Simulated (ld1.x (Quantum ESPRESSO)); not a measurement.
# PBE RRKJ dataset for palladium (Pd), scalar-relativistic all-electron reference.

Input for ld1.x (Quantum ESPRESSO) 7.5:

```
&input
   title='Pd', zed=46., rel=1, dft='PBE', iswitch=3,
   config='[Kr] 4d9 5s0 5p0',
   nld=3, rlderiv=3.25, eminld=-3.0, emaxld=5.0, deld=0.02
 /
 &inputp
   pseudotype=2, tm=.false., lloc=1,
   nlcc=.true., new_core_ps=.true.,
   file_pseudopw='Pd.UPF', file_wfcaegen='ae.wfc', file_wfcncgen='nc.wfc', file_beta='beta', file_chi='chi'
 /
3
5S  1  0   0.00   0.00  2.60  2.60  0.0
4D  3  2   9.00   0.00  1.70  1.70  0.0
5P  2  1   0.00   0.00  3.00  3.00  0.0
 &test
   configts(1)='4d9 5s0 5p0'
 /
```

Command:

```bash
ld1.x < Pd.in > Pd.out
```

The program printed (shortened: banner, matrices, multipoles, cross overlaps and the repeated all-electron block are left out):

```
[... start of the log left out ...]
     normalization and overlap integrals

     s(1S/1S) =  1.000000  <r> =   0.0319  <r2> =    0.0014  r(max) =   0.0207
     s(2S/2S) =  1.000000  <r> =   0.1383  <r2> =    0.0226  r(max) =   0.1175
     s(2P/2P) =  1.000000  <r> =   0.1206  <r2> =    0.0178  r(max) =   0.0938
     s(3S/3S) =  1.000000  <r> =   0.3793  <r2> =    0.1646  r(max) =   0.3401
     s(3P/3P) =  1.000000  <r> =   0.3787  <r2> =    0.1666  r(max) =   0.3358
     s(4S/4S) =  1.000000  <r> =   0.9454  <r2> =    1.0134  r(max) =   0.8469
     s(4P/4P) =  1.000000  <r> =   1.0404  <r2> =    1.2418  r(max) =   0.9129
     s(3D/3D) =  1.000000  <r> =   0.3576  <r2> =    0.1526  r(max) =   0.2819
     s(4D/4D) =  1.000000  <r> =   1.4611  <r2> =    2.6173  r(max) =   1.0875
     s(5S/5S) =  1.000000  <r> =   2.8975  <r2> =    9.5614  r(max) =   2.4507
     s(5P/5P) =  1.000000  <r> =   3.7795  <r2> =   16.3663  r(max) =   3.1467

     ------------------------ End of All-electron run ------------------------

     --------------------- Generating NC pseudopotential ---------------------

      Generating local pot.: lloc=1, matching radius rcloc =   3.0000

      Computing core charge for nlcc:

       r > 0.87 : true rho core
      Core charge pseudized with two Bessel functions
      Integrated core pseudo-charge :  11.34

      Wfc   5S  rcut= 2.576  Estimated cut-off energy=       18.72 Ry
     l=   0 Node at 0.82601578
      This function has    1 nodes for 0 < r <    2.576

 %%%%%%%%%%%%%%%%%%%%%%%%%%%%%%%%%%%%%%%%%%%%%%%%%%%%%%%%%%%%%%%%%%%%%%%%%%%%%%
     Error in routine compute_phi (1):
     phi has nodes before r_c
 %%%%%%%%%%%%%%%%%%%%%%%%%%%%%%%%%%%%%%%%%%%%%%%%%%%%%%%%%%%%%%%%%%%%%%%%%%%%%%

     stopping ...
```

The run stopped because the RRKJ expansion in Bessel functions gave a pseudo-wave with a node inside its radius.

The run took about 0.09 s on one core of a shared server CPU.
